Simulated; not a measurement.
A set of 12 reactions (ligand exchange), with CCSD(T)/CBS values in kJ/mol:

```json
{"reaction": "`C[SiH2]C(F)S` + `[SiH3]S` → `C[SiH2]S[SiH3]` + `FCS`", "ΔE": "-80.3"}
{"reaction": "`F[CH2][GaH][SnH3]` + CH₃NH₂ → `C[NH][GaH][CH2]F` + `[SnH4]`", "ΔE": "3.4"}
{"reaction": "`C[C@@H]1C[Si@@H]1F` + HCl → `C[C@H]1C[Si@H]1Cl` + H–F", "ΔE": "26.3"}
{"reaction": "`C[SiH]([AlH2])[SbH2]` + HCl → `C[SiH]([AlH2])Cl` + `[SbH3]`", "ΔE": "-32.4"}
{"reaction": "`OCOB[SeH]` + H–F → `FB[SeH]` + `OCO`", "ΔE": "-11.4"}
{"reaction": "`C[SiH2]C1=C[SiH2]1` + `OB(O)O` → `C[SiH2]OB(O)O` + `C1=C[SiH2]1`", "ΔE": "-74.3"}
{"reaction": "`C[O][SnH]([F])[Cl]` + H₂S → `[F][SnH]([SH])[Cl]` + CH₃OH", "ΔE": "-33.7"}
{"reaction": "`O[Si](F)(Cl)O[SiH3]` + HBr → `O[Si](F)(Br)O[SiH3]` + HCl", "ΔE": "6.1"}
{"reaction": "`[SiH3][O][Cd][Br]` + H–F → `[F][Cd][O][SiH3]` + HBr", "ΔE": "117.3"}
{"reaction": "`O[SiH](O)[SiH3]` + CH₃OH → `CO[SiH](O)O` + SiH₄", "ΔE": "-133.9"}
{"reaction": "`N[SiH](O)Br` + CH₃OH → `CO[SiH](O)Br` + NH₃", "ΔE": "-48.8"}
{"reaction": "`[SiH3]C[SiH2][SeH]` + CH₃OH → `CO[SiH2]C[SiH3]` + H₂Se", "ΔE": "-28.1"}
```

Computed with an electronic-structure code on PBE0-D4/def2-TZVP structures; ΔE is electronic, products minus reactants. CBS: MP2 limit from def2 TZ/QZ plus the TZ coupled-cluster correction, frozen cores. This one scheme is used for every species. Functionals use def2-TZVPP. B3LYP here is the variant with VWN-RPA as its local correlation; programs differ in this. Elements past krypton have def2 core potentials. For Br, Cd, Ga, Sb, Se, Sn outer-core shells are correlated without core-valence functions, which leaves a few kJ/mol of doubt a bond. Scalar relativity is left out up to krypton. One conformer a species, not always the lowest.

(1) Give the mean, mean absolute and largest difference (level minus CCSD(T)/CBS, kJ/mol) for: r2SCAN-D4, B2PLYP, PBE, r2SCAN, B3LYP, HF/def2-TZVPP, MP2/def2-TZVPP, SCS-MP2/def2-TZVPP, CCSD/def2-TZVPP, CCSD(T)/def2-TZVPP, MP2/def2-QZVPP, SCS-MP2/def2-QZVPP, MP2/CBS(def2), CCSD/CBS(def2). (An estimate is asked.)

The largest T1 diagnostic in the set is 0.016, for `[F][Cd][O][SiH3]` (customary mark 0.02).

CCSD(T)/CBS is a level of theory with its own doubt, and the functionals carry their triple-zeta basis error, so these figures describe this set and don't rank the functionals.

Results:

(1) The calculation gave: 
```json
{"level": "r2SCAN-D4", "mean": "-1.5", "mean absolute": "3.4", "largest": "-12.8"}
{"level": "B2PLYP", "mean": "-3.4", "mean absolute": "5.5", "largest": "-15.4"}
{"level": "PBE", "mean": "2.4", "mean absolute": "8.6", "largest": "25.4"}
{"level": "r2SCAN", "mean": "-1.7", "mean absolute": "3.9", "largest": "-13.3"}
{"level": "B3LYP", "mean": "-3.4", "mean absolute": "7.9", "largest": "-21.2"}
{"level": "HF/def2-TZVPP", "mean": "-9.0", "mean absolute": "15.1", "largest": "-53.0"}
{"level": "MP2/def2-TZVPP", "mean": "-1.7", "mean absolute": "2.8", "largest": "-8.7"}
{"level": "SCS-MP2/def2-TZVPP", "mean": "-3.7", "mean absolute": "5.2", "largest": "-12.9"}
{"level": "CCSD/def2-TZVPP", "mean": "-2.6", "mean absolute": "4.6", "largest": "-13.6"}
{"level": "CCSD(T)/def2-TZVPP", "mean": "-1.6", "mean absolute": "3.3", "largest": "-7.6"}
{"level": "MP2/def2-QZVPP", "mean": "-1.0", "mean absolute": "2.9", "largest": "-7.8"}
{"level": "SCS-MP2/def2-QZVPP", "mean": "-3.0", "mean absolute": "4.0", "largest": "-10.6"}
{"level": "MP2/CBS(def2)", "mean": "-0.1", "mean absolute": "3.7", "largest": "7.6"}
{"level": "CCSD/CBS(def2)", "mean": "-1.0", "mean absolute": "2.4", "largest": "-8.1"}
```

Wall-clock times of runs on species here (2 to 15 atoms): PBE0-D4/def2-TZVPP single point (40 runs), 0.15 to 7 s each on 2 to 4 threads, plus one NVIDIA H100 GPU for 4 of the runs; r2SCAN-D4/def2-TZVPP single point (40 runs), 0.45 to 9 s each on 2 to 4 threads, plus one NVIDIA H100 GPU for 4 of the runs; CCSD(T)/def2-QZVPP single point (13 runs), 0.75 to 87 s each on 2 threads, plus one NVIDIA H100 GPU for 4 of the runs; PBE0-D4/def2-TZVP relaxation (40 runs), 0.6 s to 4.9 min each on 2 to 4 threads, plus one NVIDIA H100 GPU for 6 of the runs; MP2/def2-QZVPP single point (27 runs), 2.7 to 46 s each on 2 to 4 threads, plus one NVIDIA H100 GPU for 5 of the runs; PBE0-D4/def2-TZVP vibrational analysis (30 runs), 1.2 s to 5.5 min each on 2 to 4 threads, plus one NVIDIA H100 GPU for one of the runs. They ran on various AMD EPYC, Arm Neoverse and Intel Xeon processors (where recorded). Some hosts and some GPUs were shared, so the times are rough. The program was a development build.
